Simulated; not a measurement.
Computed with an electronic-structure code on PBE0-D4/def2-TZVP structures; ΔE is electronic, products minus reactants. CBS: MP2 limit from def2 TZ/QZ plus the TZ coupled-cluster correction, frozen cores. This one scheme is used for every species. Functionals use def2-TZVPP. B3LYP here is the variant with VWN-RPA as its local correlation; programs differ in this. For Ge outer-core shells are correlated without core-valence functions, which leaves a few kJ/mol of doubt a bond. Scalar relativity is left out up to krypton. One conformer a species, not always the lowest.

`[NH2][GeH2][O][GeH2][NH2]` + `BC` → `B[CH2][GeH2][NH2]` + `[NH2][GeH2][OH]`  (formal exchange of groups at a Ge–O bond)

| level | ΔE (kcal/mol) | difference from CCSD(T)/CBS |
| --- | --- | --- |
| PBE-D4 | 11.0 | -1.6 |
| B3LYP-D4 | 14.5 | 1.9 |
| ωB97X-V | 14.5 | 1.9 |
| B2PLYP | 14.0 | 1.4 |
| B3LYP | 13.4 | 0.8 |
| HF/def2-TZVPP | 18.1 | 5.5 |
| MP2/def2-TZVPP | 13.2 | 0.6 |
| HF/def2-QZVPP | 18.1 | 5.5 |
| HF/CBS(def2) | 18.2 | 5.6 |
| CCSD/CBS(def2) | 12.9 | 0.3 |
| CCSD(T)/CBS | 12.6 | 0 |

Largest T1 diagnostic among the species: 0.012.

In def2-TZVPP, CCSD(T) changes the Hartree–Fock value by −4.6 kcal/mol (the triples alone add −0.3 kcal/mol) and MP2 changes it by −4.9 kcal/mol. From PBE to PBE0 (25 % exact exchange), in def2-TZVPP and without D4, ΔE moves by +0.8 kcal/mol.

CCSD(T)/CBS has its own doubt, a few kJ/mol and more with outer-core shells, so smaller differences from it don't rank the levels.

Wall-clock times of runs on species here (7 to 13 atoms): PBE-D4/def2-TZVPP single point (4 runs), 1.5 to 15 s each on 2 to 4 threads, plus one NVIDIA H100 GPU for one of the runs; PBE0-D4/def2-TZVP vibrational analysis (2 runs), 38 to 89 s each on 2 threads. They ran on AMD EPYC 7R13 or Arm Neoverse V1 (where recorded). Some hosts and some GPUs were shared, and the program was a development build.
